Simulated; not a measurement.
`C[O][MgH]` + `C[NH][ZnH]` → `C[N](C)[ZnH]` + `[OH][MgH]`  (substitution at a C–O bond)

Computed with an electronic-structure code on PBE0-D4/def2-TZVP structures; ΔE is electronic, products minus reactants. CCSD(T)/CBS adds triple-zeta CCSD(T) − MP2 to the extrapolated MP2 energy (def2 sets, frozen cores). DFT in def2-TZVPP. HSE06 is defined as in plane-wave codes. For Mg outer-core shells are correlated without core-valence functions, which leaves a few kJ/mol of doubt a bond. Scalar relativity is left out up to krypton.

```json
{"level": "B97M-V", "ΔE (kJ/mol)": "-26.7", "difference from CCSD(T)/CBS": "3.4"}
{"level": "PBE0-D4", "ΔE (kJ/mol)": "-27.7", "difference from CCSD(T)/CBS": "2.4"}
{"level": "r2SCANh-D4", "ΔE (kJ/mol)": "-28.1", "difference from CCSD(T)/CBS": "2.0"}
{"level": "r2SCAN0-D4", "ΔE (kJ/mol)": "-27.9", "difference from CCSD(T)/CBS": "2.2"}
{"level": "HSE06-D4", "ΔE (kJ/mol)": "-27.5", "difference from CCSD(T)/CBS": "2.6"}
{"level": "CAM-B3LYP", "ΔE (kJ/mol)": "-21.8", "difference from CCSD(T)/CBS": "8.3"}
{"level": "LC-ωPBE", "ΔE (kJ/mol)": "-24.8", "difference from CCSD(T)/CBS": "5.3"}
{"level": "CCSD/def2-SVP", "ΔE (kJ/mol)": "-24.4", "difference from CCSD(T)/CBS": "5.7"}
{"level": "CCSD(T)/def2-SVP", "ΔE (kJ/mol)": "-26.2", "difference from CCSD(T)/CBS": "3.9"}
{"level": "SCS-MP2/def2-QZVPP", "ΔE (kJ/mol)": "-29.3", "difference from CCSD(T)/CBS": "0.8"}
{"level": "CCSD(T)/CBS", "ΔE (kJ/mol)": "-30.1", "difference from CCSD(T)/CBS": "0"}
```

Largest T1 diagnostic among the species: 0.015.

At CCSD(T), def2-SVP lies +3.9 kJ/mol from the extrapolated value and def2-TZVPP +0.6 kJ/mol. The D4 term adds −5.3 kJ/mol with B3LYP and −2.9 kJ/mol with PBE0; it sums over pairs of atoms, weighted by their polarisabilities, and B3LYP, whose exchange is more repulsive, gets the larger term.

B3LYP here is the variant with VWN-RPA as its local correlation; programs differ in this.

Wall-clock times of runs on species here (4 to 11 atoms): CCSD(T)/def2-SVP single point (2 runs), 0.25 to 1.4 s each on 2 to 4 threads; r2SCANh-D4/def2-TZVPP single point (4 runs), 0.9 to 4.4 s each on 2 to 4 threads; MP2/def2-QZVPP single point, 8 s on 2 threads; PBE0-D4/def2-TZVP vibrational analysis (4 runs), 4.2 s to 2 min each on 2 to 4 threads. They ran on various Arm Neoverse and Intel Xeon processors (where recorded). Some hosts were shared, and the program was a development build.
